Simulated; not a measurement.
Reaction (ligand exchange at the Si–C bond): `S=C[SiH2]Br` + `[NH2][AlH2]` → `[AlH2][NH][SiH2]Br` + `C=S`

Program: an electronic-structure code. Geometries: PBE0-D4/def2-TZVP. ΔE: electronic, gas phase. CBS: MP2 limit from def2 TZ/QZ plus the TZ coupled-cluster correction, frozen cores. This one scheme is used for every species. DFT in def2-TZVPP. For Br outer-core shells are correlated without core-valence functions, which leaves a few kJ/mol of doubt a bond. Scalar relativity is left out up to krypton. One conformer a species, not always the lowest.

`S=C[SiH2]Br`:

Z-matrix (Å, degrees):
```
Si
C 1 1.877
Br 1 2.224 2 110.4
H 1 1.479 2 109.1 3 119.0
H 1 1.479 2 109.1 3 -119.1
S 2 1.609 1 117.0 3 179.0
H 2 1.093 1 122.1 3 -1.2
```

`[NH2][AlH2]`:

Z-matrix (Å, degrees):
```
N
Al 1 1.766
H 1 1.007 2 124.9
H 1 1.007 2 124.9 3 180.0
H 2 1.583 1 117.9 3 -180.0
H 2 1.583 1 117.9 3 0.0
```

`[AlH2][NH][SiH2]Br`:

Cartesian coordinates in Å:
```
Al -1.536 0.338 0.914
N 0.195 0.427 0.465
Si 1.046 -0.518 -0.676
Br 1.417 0.584 -2.586
H -2.400 -0.800 0.244
H -2.066 1.394 1.964
H 0.735 1.176 0.880
H 2.391 -0.905 -0.191
H 0.219 -1.697 -1.013
```

`C=S`:

```xyz
4

C     0.055    0.007    0.094
S    -0.749   -0.100   -1.284
H    -0.449    0.151    1.051
H     1.142   -0.058    0.139
```

```json
{"level": "revPBE-D4", "ΔE (kJ/mol)": "-57.2", "difference from CCSD(T)/CBS": "10.2"}
{"level": "r2SCANh-D4", "ΔE (kJ/mol)": "-65.7", "difference from CCSD(T)/CBS": "1.7"}
{"level": "B2PLYP", "ΔE (kJ/mol)": "-67.1", "difference from CCSD(T)/CBS": "0.3"}
{"level": "PBE-QIDH", "ΔE (kJ/mol)": "-67.7", "difference from CCSD(T)/CBS": "-0.3"}
{"level": "r2SCAN", "ΔE (kJ/mol)": "-63.9", "difference from CCSD(T)/CBS": "3.5"}
{"level": "HF/def2-SVP", "ΔE (kJ/mol)": "-78.8", "difference from CCSD(T)/CBS": "-11.4"}
{"level": "MP2/def2-SVP", "ΔE (kJ/mol)": "-67.5", "difference from CCSD(T)/CBS": "-0.1"}
{"level": "MP2/def2-TZVPP", "ΔE (kJ/mol)": "-68.3", "difference from CCSD(T)/CBS": "-0.9"}
{"level": "HF/def2-QZVPP", "ΔE (kJ/mol)": "-80.9", "difference from CCSD(T)/CBS": "-13.5"}
{"level": "SCS-MP2/def2-QZVPP", "ΔE (kJ/mol)": "-69.1", "difference from CCSD(T)/CBS": "-1.7"}
{"level": "CCSD(T)/CBS", "ΔE (kJ/mol)": "-67.4", "difference from CCSD(T)/CBS": "0"}
```

Largest T1 diagnostic among the species: 0.016.

From PBE to PBE0 (25 % exact exchange), in def2-TZVPP and without D4, ΔE moves by −6.3 kJ/mol. In def2-TZVPP, CCSD(T) changes the Hartree–Fock value by +11.1 kJ/mol (the triples alone add +2.0 kJ/mol) and MP2 changes it by +12.0 kJ/mol. Leaving LDA and LC-ωPBE aside and taking each functional with its dispersion term where it has one, the values, not all of them listed here, spread over 16.4 kJ/mol, from BHLYP-D4 to PBE-D4.

CCSD(T)/CBS has its own doubt, a few kJ/mol and more with outer-core shells, so smaller differences from it don't rank the levels.

Wall times of runs on species here (4 to 9 atoms): revPBE-D4/def2-TZVPP single point (4 runs), 0.55 to 3.4 s each; PBE0-D4/def2-TZVPP single point (4 runs), 0.6 to 5.5 s each; CCSD(T)/def2-SVP single point (4 runs), 0.3 to 6 s each; PBE0-D4/def2-TZVP relaxation (4 runs), 3.9 to 42 s each; CCSD(T)/def2-TZVPP single point (4 runs), 1.8 s to 2.4 min each; PBE0-D4/def2-TZVP vibrational analysis (4 runs), 12 s to 3 min each. They ran on 2 to 4 threads of Arm Neoverse V1 (where recorded). Some hosts were shared, and the program was a development build.
